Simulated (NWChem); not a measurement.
System: C₄H₁₀N, doublet; SMILES CC[N]CC

Here is an NWChem input.

```
start job
memory heap 200 mb stack 900 mb global 1100 mb
geometry units angstroms noautosym nocenter noautoz
  C     -2.445921     0.008931    -0.389716
  C     -1.194851     0.007307     0.468663
  N      0.000000     0.000000    -0.312686
  C      1.194851    -0.007307     0.468663
  C      2.445921    -0.008931    -0.389716
  H     -2.464660     0.894065    -1.042801
  H     -2.472321    -0.881613    -1.035146
  H     -3.355307     0.015480     0.230088
  H     -1.191579     0.888239     1.148711
  H     -1.198733    -0.867754     1.156244
  H      1.191579    -0.888239     1.148711
  H      1.198733     0.867754     1.156244
  H      2.472321     0.881613    -1.035146
  H      2.464660    -0.894065    -1.042801
  H      3.355307    -0.015480     0.230088
end
basis spherical
  * library 6-31g*
end
dft
  odft
  mult 2
  xc b3lyp
  iterations 150
end
cosmo
  do_cosmo_smd true
  solvent dmf
end
task dft energy
```

In the optimisation the excess spin sits in b (C2, its own frame). Structure relaxed at the PBE0/def2-SVP, spin-unrestricted level. Not confirmed as a minimum by frequencies. No stability test was run on the SCF state. Solvent: N,N-dimethylformamide.

Level: B3LYP/6-31G* with SMD (1 M gas to 1 M solution), gas-phase geometry. Reactions with the solvent are ignored.

Task: Predict the main results of this run. (B3LYP/6-31G* (spherical d), spin-unrestricted, SMD on the gas-phase geometry.) Quantities: solvation free energy (kcal/mol); cavity-dispersion-structure term (kcal/mol); dipole in solution (D).

Result: The solvation free energy (kcal/mol) is -3.6. The cavity-dispersion-structure term (kcal/mol) comes out as 0.0 and the dipole in solution (D) comes out as 2.14.
